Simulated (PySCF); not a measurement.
The aim was a calculation of H3Si, doublet, at a GFN2-xTB geometry with MP2/def2-SVP in PySCF.

The PySCF input:
```python
from pyscf import gto, scf, mp

mol = gto.M(
    atom='''
Si    0.00172380    0.00046639    0.05606838
H    -0.01025152    1.41163100   -0.27334508
H     1.21691602   -0.70748096   -0.29344641
H    -1.23079768   -0.71067955   -0.21816587
''',
    basis='def22-svp',
    spin=1,
    verbose=4,
)

mf = scf.UHF(mol)
mf.kernel()

pt = mp.MP2(mf)
pt.kernel()
print('E(MP2) = %.10f' % pt.e_tot)
```

Output, abridged:

```
Traceback (most recent call last):
  File "site-packages/pyscf/gto/basis/__init__.py", line 695, in load
  File "site-packages/basis_set_exchange/api.py", line 213, in get_basis
  File "site-packages/basis_set_exchange/api.py", line 84, in _get_basis_metadata
KeyError: 'Basis set def22-svp does not exist'

During handling of the above exception, another exception occurred:

Traceback (most recent call last):
  File "input.py", line 3, in <module>
  File "site-packages/pyscf/gto/mole.py", line 119, in M
  File "site-packages/pyscf/gto/mole.py", line 2563, in build
  File "site-packages/pyscf/gto/mole.py", line 458, in format_basis
  File "site-packages/pyscf/gto/mole.py", line 493, in converter
  File "site-packages/pyscf/gto/mole.py", line 486, in load
  File "site-packages/pyscf/gto/basis/__init__.py", line 698, in load
pyscf.lib.exceptions.BasisNotFoundError: def22-svp
```

Q: Why isn't this the intended calculation, and what should change?

A: The basis name is misspelt as def22-svp. The program stops before any SCF cycle: `pyscf.lib.exceptions.BasisNotFoundError: def22-svp`. Mend: type def2-SVP.
```diff
 ''',
-    basis='def22-svp',
+    basis='def2-svp',
     spin=1,
```
The mended run converges to -290.63387 Eh.
